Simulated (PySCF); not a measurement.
NICS in rings of unrelated molecules.

Definitions: NICS(0) = −σiso at the ring centroid; NICS(1) = −σiso and NICS(1)zz = −σzz at ±1 Å along the ring normal z. Level: GIAO PBE0/pcSseg-1 (PySCF, non-relativistic, gas phase) on the GFN2-xTB geometries, one conformer each. Atom numbers follow the mapped SMILES.

Question: Order these rings by mean NICS(1)zz, lowest (most negative) first (ppm).
A. ring C3–C4–C5–C6–C7 in `[SiH3:1][SiH2:2][C:3]1=[CH:4][CH2:5][CH2:6][CH2:7]1`
B. ring C2–C3–C4–C5–Si6 in `[CH2:1]=[C:2]1[CH2:3][CH2:4][CH2:5][Si@H:6]1[SiH3:7]`
C. ring C2–C3–O4–C5–C6–Si7 in `[Cl:1][C@H:2]1[CH2:3][O:4][CH2:5][CH2:6][SiH2:7]1`
D. ring C3–C4–C5–S6–N7 in `[CH3:1][O:2][c:3]1[cH:4][cH:5][s:6][n:7]1`
E. ring C5–C6–C7 in `[CH3:1][O:2][Si@@H:3]([Cl:4])[CH:5]1[CH2:6][CH2:7]1`
F. ring N3–C5–C6–C7–C8–C9 in `[CH3:1][CH2:2][N+:3]1([CH3:4])[CH2:5][CH2:6][CH2:7][CH2:8][CH2:9]1` (charge +1)
G. ring C5–C6–C7–C8–C9–C10 in `[Cl:1][c:2]1[cH:3][cH:4][c:5]2[cH:6][cH:7][cH:8][cH:9][c:10]2[p:11]1`

Answer: G (-29.6), D (-25.6), E (-23.8), A (-3.5), B (-1.8), F (1.6), C (2.8).

| SMILES | ring | NICS(0) | NICS(1) | NICS(1)zz | HOMA | rms pucker (Å) | ring atoms with four or more neighbours |
| --- | --- | --- | --- | --- | --- | --- | --- |
| Clc1ccc2ccccc2p1 | 6-membered carbocycle; formal bonds all aromatic | -8.8 | -12.0 | -29.6 | 0.88 | 0.00 | 0 |
| COc1ccsn1 | 5-membered ring with N and S; formal bonds all aromatic | -12.7 | -10.7 | -25.6 | – | 0.00 | 0 |
| CO[Si@@H](Cl)C1CC1 | 3-membered carbocycle; formal bonds all single | -45.1 | -8.9 | -23.8 | – | 0.00 | 3 |
| [SiH3][SiH2]C1=CCCC1 | 5-membered carbocycle; formal bonds 1 double, 4 single | -1.9 | -3.3 | -3.5 | – | 0.09 | 3 |
| C=C1CCC[Si@H]1[SiH3] | 5-membered ring with Si; formal bonds all single | -2.8 | -3.3 | -1.8 | – | 0.19 | 4 |
| CC[N+]1(C)CCCCC1 | 6-membered ring with N; formal bonds all single | -3.3 | -2.6 | 1.6 | – | 0.23 | 6 |
| Cl[C@H]1COCC[SiH2]1 | 6-membered ring with O and Si; formal bonds all single | -2.7 | -2.2 | 2.8 | – | 0.24 | 5 |

NICS(0) gives another order. The isotropic NICS(1) ties some rings at the printed digit and otherwise keeps the order. HOMA uses Krygowski's 1993 parameters; it is left out where a ring has a four-coordinate atom, a triple bond, no multiple bond or a kind of bond without parameters. NICS(1) and NICS(1)zz are means over the two faces.

Time and hardware: 7 timed runs behind this (PBE0/pcSseg-1 NMR shielding; inputs of 12 to 27 atoms) needed 25 s to 2.2 min of wall time each (median 39 s), on one thread of various Arm Neoverse processors (where recorded). Some hosts were shared with other jobs.
